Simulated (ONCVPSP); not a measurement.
## tantalum (Ta): ONCV pseudisation with PBE, scalar-relativistic reference atom.

```
Element                 : Ta (Z = 73)
Generator               : ONCVPSP 4.0.1
Type                    : optimised norm-conserving Vanderbilt (ONCV)
Functional              : PBE
Relativity              : scalar-relativistic
Frozen core             : [Kr] 4d10 4f14
Valence charge          : 13
Reference configuration : 5s2 5p6 5d3 6s1.5 6p0.5
Partial waves           : 5s+6s: rc 1.85 bohr, ncon 4, nbas 8, qcut 5.4 1/bohr, 2 projectors; 5p+6p: rc 2.50 bohr, ncon 4, nbas 8, qcut 6.7 1/bohr, 2 projectors; 5d: rc 2.60 bohr, ncon 3, nbas 8, qcut 5 1/bohr, 2 projectors, debl 3 Ha
Local potential         : polynomial inside 1.75 bohr (lpopt 4, dvloc0 0 Ha)
Core correction         : Teter function, fcfact 4.25, rcfact 1.05
```

All-electron outer shells of the reference configuration (PBE, scalar-relativistic, ld1.x):

| shell | level (eV) | outermost node (bohr) | outermost maximum (bohr) |
| --- | --- | --- | --- |
| 4d | -222.98 | 0.22 | 0.46 |
| 5s | -73.79 | 0.54 | 0.98 |
| 5p | -40.18 | 0.58 | 1.13 |
| 4f | -25.49 | – | 0.44 |
| 6s | -5.95 | 1.32 | 2.74 |
| 5d | -4.26 | 0.65 | 1.58 |
| 6p | -1.77 | 1.59 | 3.80 |

What the tests gave:

```
Cutoffs needed             : 12 Ha and 17 Ha (the cutoffs (Ha) at which the residual kinetic energy of the hardest occupied pseudo-wave falls to 1 and 0.1 mHa per electron)
Ghost test                 : no bound ghost flagged; no localised positive-energy state flagged
Largest excitation error   : +13 meV (all-electron minus pseudo) for 5s2 5p6 5d4 6s0 6p0, out of 4 test configurations
rms error of d²Exc/dni dnj : 5.69 mHa without and 2.42 mHa with the model core
```

Generation and tests took about 5.2 s on one core of a shared server CPU.
